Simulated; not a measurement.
The protactinium ion Pa2+, configuration [Rn] 5f2 6d1. All-electron calculation, Dirac Kohn-Sham, PBEsol, spin-unpolarised, spherical densities, finite nucleus; open shells fill j = l - 1/2 first; Fermi nuclear charge, rms radius 5.6995 fm. Program: a radial shooting solver on a logarithmic mesh with Libxc functionals.

Unscreened Slater integrals over Kohn-Sham orbitals (cm^-1). Large and small components are both included. Empty in this configuration: 5f7/2.

\begin{tabular}{lr}
integral & value \\ \hline
F0(6d3/2,6d3/2) & 72237 \\
F2(6d3/2,6d3/2) & 38599 \\
F0(6d3/2,5f5/2) & 86619 \\
F2(6d3/2,5f5/2) & 32183 \\
G1(6d3/2,5f5/2) & 23272 \\
G3(6d3/2,5f5/2) & 16557 \\
F0(6d3/2,6p3/2) & 83009 \\
F2(6d3/2,6p3/2) & 40606 \\
G1(6d3/2,6p3/2) & 46060 \\
G3(6d3/2,6p3/2) & 28843 \\
F0(6d3/2,6p1/2) & 85577 \\
G1(6d3/2,6p1/2) & 36737 \\
F0(6d3/2,5f7/2) & 86140 \\
F2(6d3/2,5f7/2) & 32686 \\
G3(6d3/2,5f7/2) & 17320 \\
G5(6d3/2,5f7/2) & 12754 \\
F0(5f5/2,5f5/2) & 131590 \\
F2(5f5/2,5f5/2) & 63900 \\
F4(5f5/2,5f5/2) & 41071 \\
F0(5f5/2,6p3/2) & 112370 \\
F2(5f5/2,6p3/2) & 51818 \\
G2(5f5/2,6p3/2) & 37671 \\
G4(5f5/2,6p3/2) & 27212 \\
F0(5f5/2,6p1/2) & 121920 \\
G2(5f5/2,6p1/2) & 46900 \\
F0(5f5/2,5f7/2) & 129760 \\
F2(5f5/2,5f7/2) & 62905 \\
F4(5f5/2,5f7/2) & 40395 \\
G2(5f5/2,5f7/2) & 62848 \\
G4(5f5/2,5f7/2) & 40366 \\
G6(5f5/2,5f7/2) & 29378 \\
F0(6p3/2,6p3/2) & 102960 \\
F2(6p3/2,6p3/2) & 56385 \\
F0(6p3/2,6p1/2) & 108960 \\
G2(6p3/2,6p1/2) & 56524 \\
F0(6p3/2,5f7/2) & 111330 \\
F2(6p3/2,5f7/2) & 51887 \\
G2(6p3/2,5f7/2) & 38528 \\
G4(6p3/2,5f7/2) & 27700 \\
F0(6p1/2,6p1/2) & 116690 \\
F0(6p1/2,5f7/2) & 120580 \\
G4(6p1/2,5f7/2) & 33532 \\
F0(5f7/2,5f7/2) & 128000 \\
F2(5f7/2,5f7/2) & 61990 \\
F4(5f7/2,5f7/2) & 39781 \\
F6(5f7/2,5f7/2) & 28942 \\
\end{tabular}

Cost: the calculation behind this took 0.18 s of wall time on one thread (processor not recorded).
